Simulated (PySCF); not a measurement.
Isomers of CH12OSi4, mass 151.997 u with the commonest isotopes. Level of theory: wB97X-D/def2-SVPD in PySCF (dipole) on a GFN2-xTB geometry, gas phase. One conformer each, none proved a minimum here; rigid rotors.

Question: Order these by dipole moment, smallest first.
A. `[CH3:1][O:2][SiH2:3][SiH2:4][SiH2:5][SiH3:6]` with C1–O2–Si3–Si4 180°, O2–Si3–Si4–Si5 2°, Si3–Si4–Si5–Si6 -41°
B. `[SiH3:1][CH2:2][Si@H:3]([SiH3:4])[O:5][SiH3:6]` with Si1–C2–Si3–Si4 175°, C2–Si3–O5–Si6 -19°
C. `[CH3:1][Si:2]([SiH3:3])([SiH3:4])[SiH2:5][OH:6]` with C1–Si2–Si5–O6 179°, Si2–Si5–O6–H -179°
D. `CO[Si]([SiH3])([SiH3])[SiH3]`

Answer: B (0.70 D), D (1.10 D), A (1.25 D), C (1.46 D).

Question: Order these by rotational constant C, largest first.
A. `[CH3:1][O:2][SiH2:3][SiH2:4][SiH2:5][SiH3:6]` with C1–O2–Si3–Si4 180°, O2–Si3–Si4–Si5 2°, Si3–Si4–Si5–Si6 -41°
B. `[CH3:1][Si:2]([SiH3:3])([SiH3:4])[SiH2:5][OH:6]` with C1–Si2–Si5–O6 179°, Si2–Si5–O6–H -179°
C. `CO[Si]([SiH3])([SiH3])[SiH3]`
D. `[SiH3:1][CH2:2][Si@H:3]([SiH3:4])[O:5][SiH3:6]` with Si1–C2–Si3–Si4 175°, C2–Si3–O5–Si6 -19°
E. `[SiH3:1][CH2:2][SiH2:3][SiH2:4][O:5][SiH3:6]` with Si1–C2–Si3–Si4 -70°, C2–Si3–Si4–O5 140°, Si3–Si4–O5–Si6 -25°

Answer: C (949.6 MHz), B (868.1 MHz), A (701.8 MHz), D (628.3 MHz), E (556.6 MHz).

Question: Order these by rotational constant B, largest first.
A. `[SiH3:1][O:2][SiH2:3][CH:4]([SiH3:5])[SiH3:6]` with Si1–O2–Si3–C4 35°, O2–Si3–C4–Si5 -63°
B. `[CH3:1][O:2][SiH2:3][SiH:4]([SiH3:5])[SiH3:6]` with C1–O2–Si3–Si4 180°, O2–Si3–Si4–Si5 -63°
C. `[SiH3:1][CH2:2][SiH2:3][SiH2:4][O:5][SiH3:6]` with Si1–C2–Si3–Si4 -70°, C2–Si3–Si4–O5 140°, Si3–Si4–O5–Si6 -25°
D. `[CH3:1][Si:2]([SiH3:3])([SiH3:4])[SiH2:5][OH:6]` with C1–Si2–Si5–O6 179°, Si2–Si5–O6–H -179°
E. `CO[Si]([SiH3])([SiH3])[SiH3]`
F. `[SiH3:1][CH2:2][Si@H:3]([SiH3:4])[O:5][SiH3:6]` with Si1–C2–Si3–Si4 175°, C2–Si3–O5–Si6 -19°

Answer: E (1094 MHz), D (1065 MHz), F (1001 MHz), A (931.5 MHz), B (905.6 MHz), C (595.8 MHz).

```
                      SMILES  point group  Ia (u·Å²)  Ib (u·Å²)  Ic (u·Å²)      κ  μa (D)  μb (D)  μc (D)
CO[Si]([SiH3])([SiH3])[SiH3]            –     434.49     461.80     532.22   0.36    0.99    0.02    0.47
  CO[SiH2][SiH2][SiH2][SiH3]           C1     318.97     464.37     720.14  -0.12    1.01    0.71    0.15
 CO[SiH2][SiH]([SiH3])[SiH3]      near Cs     342.87     558.07     718.37  -0.48    1.26    0.02    0.08
C[Si]([SiH3])([SiH3])[SiH2]O      near Cs     396.61     474.50     582.20  -0.03    1.17    0.04    0.87
[SiH3]C[Si@H]([SiH3])O[SiH3]           C1     353.99     505.02     804.37  -0.07    0.37    0.42    0.42
  [SiH3]C[SiH2][SiH2]O[SiH3]           C1     207.51     848.23     907.91  -0.96    0.68    0.33    0.19
[SiH3]O[SiH2]C([SiH3])[SiH3]           C1     300.36     542.55     590.10  -0.82    0.57    0.22    0.19
```

Cost: 7 timed runs behind this (TDDFT wB97X-D/def2-SVPD; inputs of 18 atoms) took 52 to 74 s of wall time each (median 67 s), on one thread of various Arm Neoverse and Intel Xeon processors. The hosts were shared with other jobs.
